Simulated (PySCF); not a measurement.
# Radial density of Pu⁵⁰⁺ (plutonium, charge +50)

TPSS, [Kr] 4d8, high-spin 3F determinant. All numbers are calculated (PySCF 2.14, the non-relativistic Hamiltonian (point nucleus), in an even-tempered Gaussian basis (17 s from 6.6 bohr⁻², ratio 2.5; 12 p from 8.6 bohr⁻², ratio 2.5; 9 d from 8.6 bohr⁻², ratio 2.5; 4 f from 41 bohr⁻², ratio 2.7; 3 g from 61 bohr⁻², ratio 2.7)).

| r (bohr) | 4πr²ρ (e/bohr) | 4πr²(ρα − ρβ) |
| --- | --- | --- |
| 0.000327 | 0.7581 | 0.0000 |
| 0.000550 | 2.057 | 0.0000 |
| 0.000925 | 5.423 | 0.0000 |
| 0.00156 | 13.63 | -0.0001 |
| 0.00262 | 31.59 | -0.0001 |
| 0.00440 | 64.03 | -0.0003 |
| 0.00740 | 104.1 | -0.0002 |
| 0.0125 | 122.2 | 0.0030 |
| 0.0209 | 113.7 | 0.0450 |
| 0.0352 | 151.8 | 0.4282 |
| 0.0593 | 168.2 | 2.1800 |
| 0.0997 | 155.3 | 3.2143 |
| 0.168 | 111.7 | 0.1022 |
| 0.282 | 76.15 | 8.5382 |
| 0.474 | 17.92 | 1.9280 |
| 0.798 | 0.1168 | 0.0143 |

A non-relativistic calculation at this Z misses sizeable relativistic shifts. Spin-orbit coupling is strong in this species (close to jj coupling), so the high-spin LS determinant is a model state, not a physical level.
